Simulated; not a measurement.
Results of a calculation; reference values are marked as such.
Lr XXVI, configuration [Xe] 4f14 5d10. Code: a radial shooting solver on a logarithmic mesh with Libxc functionals. Model: Dirac Kohn-Sham, PBE, spin-unpolarised, spherical densities, point nucleus.

Normalised radial functions P(r) = r R(r) (large component), r in bohr:

| r | 4f7/2 |
|---|---|
| 0.001475 | 0.0000 |
| 0.001952 | 0.0000 |
| 0.002562 | 0.0000 |
| 0.003389 | 0.0000 |
| 0.004449 | 0.0000 |
| 0.005886 | 0.0001 |
| 0.007726 | 0.0002 |
| 0.01022 | 0.0007 |
| 0.01342 | 0.0019 |
| 0.01775 | 0.0051 |
| 0.0233 | 0.0130 |
| 0.03083 | 0.0328 |
| 0.04047 | 0.0769 |
| 0.05355 | 0.1736 |
| 0.07029 | 0.3544 |
| 0.093 | 0.6696 |
| 0.1221 | 1.1047 |
| 0.1615 | 1.5965 |
| 0.212 | 1.9250 |
| 0.2805 | 1.8929 |
| 0.3682 | 1.4636 |
| 0.4872 | 0.8340 |
| 0.6395 | 0.3380 |
| 0.8461 | 0.0832 |
| 1.111 | 0.0118 |
| 1.469 | 0.0007 |
| 1.929 | 0.0000 |
| 2.552 | 0.0000 |

4f7/2: eigenvalue -1269.0 eV, 0 radial nodes, <r> = 0.289 bohr, 90 % of the charge inside 0.441 bohr.

The run behind this needed 0.24 s of wall time on one thread (processor not recorded).
